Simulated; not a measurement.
Reaction (ligand exchange at the Si–N bond): `C=N[SiH](N)Cl` + `N[SiH2]S` → `N[SiH2]S[SiH](N)Cl` + `C=N`

Calculated with an electronic-structure code (gas phase, PBE0-D4/def2-TZVP geometries, no zero-point term in ΔE). CBS: MP2 limit from def2 TZ/QZ plus the TZ coupled-cluster correction, frozen cores. This one scheme is used for every species. Functionals use def2-TZVPP. B3LYP here is the variant with VWN-RPA as its local correlation; programs differ in this. One conformer a species, not always the lowest.

```
             level  ΔE (kJ/mol)  difference from CCSD(T)/CBS
         r2SCAN-D4        -29.8                         -1.2
           PBE0-D4        -34.9                         -6.3
          B3LYP-D4        -27.3                          1.3
           ωB97X-V        -27.4                          1.2
           ωB97M-V        -28.9                         -0.3
            B2PLYP        -19.3                          9.3
            r2SCAN        -27.3                          1.3
              PBE0        -26.5                          2.1
             B3LYP        -12.7                         15.9
SCS-MP2/def2-TZVPP        -25.7                          2.9
   CCSD/def2-TZVPP        -24.1                          4.5
CCSD(T)/def2-TZVPP        -28.4                          0.2
     HF/def2-QZVPP         -3.3                         25.3
SCS-MP2/def2-QZVPP        -25.0                          3.6
      HF/CBS(def2)         -3.0                         25.6
     MP2/CBS(def2)        -31.4                         -2.8
       CCSD(T)/CBS        -28.6                            0
```

Largest T1 diagnostic among the species: 0.012.

The D4 term adds −14.6 kJ/mol with B3LYP and −8.4 kJ/mol with PBE0; it sums over pairs of atoms, weighted by their polarisabilities, and B3LYP, whose exchange is more repulsive, gets the larger term. In def2-TZVPP, CCSD(T) changes the Hartree–Fock value by −23.1 kJ/mol (the triples alone add −4.3 kJ/mol) and MP2 changes it by −25.9 kJ/mol.

CCSD(T)/CBS has its own doubt, a few kJ/mol and more with outer-core shells, so smaller differences from it don't rank the levels.

Wall times of runs on species here (5 to 13 atoms): PBE0-D4/def2-TZVPP single point (4 runs), 0.8 to 3.6 s each on 2 to 4 threads, plus one NVIDIA H100 GPU for one of the runs; wB97X-V/def2-TZVPP single point (4 runs), 3 to 8 s each on 2 to 4 threads, plus one NVIDIA H100 GPU for one of the runs; CCSD(T)/def2-QZVPP single point, 21 s on 2 threads; PBE0-D4/def2-TZVP vibrational analysis (3 runs), 11 s to 2.2 min each on 2 to 4 threads. They ran on various AMD EPYC and Arm Neoverse processors (where recorded). Some hosts and some GPUs were shared with other jobs. The program was a development build.
